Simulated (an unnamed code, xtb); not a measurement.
PBE against CCSD(T) for H2Sb, multiplicity 2. Each level is taken at its own relaxed geometries (xtb for GFN1-xTB; the unnamed code for the rest; where no basis is named, def2-TZVP with def2 ECPs; correlated levels with the program's default frozen cores; DFT functionals carry a dispersion term only where D3 is named).

The structure compared is the lowest at CCSD(T) among those that both levels reach and that pass the checks made (modes over 15 cm⁻¹, clear bonding, no singlet with degenerate open orbitals and, where defined, T1 under 0.022 for singlets or 0.03 for open shells and <S²> within 0.1 of the pure value). Its geometry at PBE:

```xyz
3

Sb    -0.0881     0.8044    -0.1151
H     -1.1671    -0.5334     0.0669
H      1.2552    -0.2709     0.0481
```
Charge 0, spin multiplicity 2.

```tsv
quantity	GFN1-xTB	HF	PBE	MP2	CCSD(T)
mean Sb–H bond (Å)	1.704	1.700	1.728	1.691	…
highest mode (cm⁻¹)	1906	2058	1882	2057	…
harmonic zero-point energy (kcal/mol)	6.68	7.20	6.52	7.12	…
```

Q: Estimate the withheld CCSD(T) values from the levels shown.

A: 
- mean Sb–H bond (Å), CCSD(T): 1.705
- highest mode (cm⁻¹), CCSD(T): 1974
- harmonic zero-point energy (kcal/mol), CCSD(T): 6.85

PBE − CCSD(T): mean Sb–H bond (Å) +0.023; highest mode (cm⁻¹) -92; harmonic zero-point energy (kcal/mol) -0.33.

The ab initio and DFT runs are unrestricted. Only some starts were tried; other isomers or loose complexes may lie lower. Modes are matched by rank, not by symmetry. 

CCSD(T) is a level with limits of its own, so these are differences from it and not errors. Differences are taken before rounding.
Like structures have the same bonds, angles within 12° and torsions within 30°; open shells and d-metal species must also agree within 0.045 Å and 12 % in the top mode, and such a diatomic may not be both longer by over 0.015 Å and stiffer by over 3 % at one level, to screen out the grossest mismatches of electronic state.
Spin–orbit coupling is left out, which matters for heavy atoms.
GFN1-xTB: This xTB method has no spin polarisation; the multiplicity only sets the occupations.
CCSD(T): Frozen orbitals beyond the core potentials: 4.
Bonds are judged by distance (1.2 times the sum of covalent radii, 1.32 for bridging hydrogen, 1.5 where pieces are held stiffly; atoms across a flat four-ring of two O, N, S or halogen bridges, and doubly bridged s-block atoms, are not joined).
